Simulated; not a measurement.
Isomers of C₆H₁₀CoO₆ (quartet), relaxed with PBE-D4/def2-SVP; total energies from the program at RPA@PBE/def2-TZVP.

| isomer | description | energy (Eh) |
| --- | --- | --- |
| A | point group not assigned; 5 × Co–O 1.97 to 2.13 Å; 4 × C–C 1.40 to 1.42 Å; 4 × C–O 1.26 to 1.29 Å; 6 × C–H 1.10 to 1.12 Å; 4 × H–O 0.98 to 1.02 Å | -2068.14404 |
| B | trans-Co(H2O)2(malonaldehydate)2 (C6H10CoO6) | -2068.14088 |

Correlated methods freeze 17 core orbitals; core or outer-core shells of Co are correlated, in sets that lack core-valence functions.

Work out the relative energies (1 Eh = 2625.5 kJ/mol) and the Boltzmann populations at 1200 K from electronic energies alone (R = 8.314 J/mol/K).

ΔE: A 0.0, B 8.3 kJ/mol. RT = 9.98 kJ/mol. Factors exp(−ΔE/RT): A 1, B 0.435; sum 1.435. Populations: A 69.7 %, B 30.3 %. Zero-point energy, vibrational entropy and symmetry numbers are left out and can shift these; an error of 4 kJ/mol changes a ratio by a factor of 1.5. Over the other density-functional and correlated levels in def2 sets, the gap between A and B ranges from 9 to 26 kJ/mol.

Run times: of two timed runs behind this (inputs of 23 atoms), the shorter took 7 s of wall time and the longer 18 s, on one NVIDIA H100 GPU, with 2 threads of AMD EPYC 7R13. The hosts and some GPUs were shared, and the program was a development build.
